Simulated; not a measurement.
Computed with an electronic-structure code on PBE0-D4/def2-TZVP structures; ΔE is electronic, products minus reactants. CCSD(T)/CBS adds triple-zeta CCSD(T) − MP2 to the extrapolated MP2 energy (def2 sets, frozen cores). Functionals use def2-TZVPP. No spin–orbit coupling; open shells (•) take unrestricted orbitals. Scalar relativity is left out up to krypton. Each species was taken in one conformer, which may not be the lowest. Close contacts that the SMILES don't draw, and that count in the energies: Cl···Zn 2.90 Å in `[CH3][Zn][S][Si](Cl)(Cl)Cl`.

`[CH3][Zn][S][Si](Cl)(Cl)Cl` → `[CH3][Zn][S]`• + `Cl[Si](Cl)Cl`•  (homolysis of the S–Si bond)

`[CH3][Zn][S][Si](Cl)(Cl)Cl`:

Cartesian coordinates in Å:
```
C 1.264 -1.971 0.881
Zn 0.694 -0.139 0.654
S 0.270 2.038 0.634
Si -1.186 1.854 -0.826
Cl -3.025 2.462 -0.203
Cl -0.751 2.887 -2.524
Cl -1.378 -0.138 -1.379
H 2.056 -2.045 1.628
H 1.637 -2.363 -0.067
H 0.420 -2.585 1.203
```

`[CH3][Zn][S]`•:

Cartesian coordinates in Å:
```
C -0.091 -0.794 -0.164
Zn 0.123 1.086 0.229
S 0.366 3.206 0.670
H 0.658 -1.385 0.366
H 0.026 -0.973 -1.235
H -1.082 -1.140 0.136
```

`Cl[Si](Cl)Cl`•:

Z-matrix (Å, degrees):
```
Si
Cl 1 2.043
Cl 1 2.043 2 109.4
Cl 1 2.043 2 109.4 3 -119.9
```

CCSD(T)/CBS gives +4.32 eV.

Task: Another level gave +3.89 eV. Which?
A. BLYP-D4/def2-TZVPP
B. CCSD/def2-TZVPP
C. PBE/def2-TZVPP
D. SCS-MP2/def2-TZVPP

Result: C. PBE 3.89, SCS-MP2/def2-TZVPP 4.24, BLYP-D4 3.84, CCSD/def2-TZVPP 3.99 eV.

Largest T1 diagnostic among the species: 0.014.

From BLYP to BHLYP (50 % exact exchange), in def2-TZVPP and without D4, ΔE moves by +0.26 eV. Leaving LDA and LC-ωPBE aside and taking each functional with its dispersion term where it has one, the values, not all of them listed here, spread over 0.45 eV, from BLYP-D4 to ωB97M-V. LDA lies +0.73 eV from PBE without D4, its usual overbinding.

CCSD(T)/CBS has its own doubt, a few kJ/mol, so smaller differences from it don't rank the levels.

Wall times of runs on species here (4 to 10 atoms): BLYP-D4/def2-TZVPP single point (3 runs), 2.5 to 9.5 s each on 2 to 4 threads, plus one NVIDIA H100 GPU for one of the runs; PBE0-D4/def2-TZVP vibrational analysis (3 runs), 64 s to 2.1 min each on 2 to 4 threads, plus one NVIDIA H100 GPU for one of the runs. They ran on AMD EPYC 7R13 or AMD EPYC 9R45 (where recorded). Some hosts and some GPUs were shared with other jobs. The program was a development build.
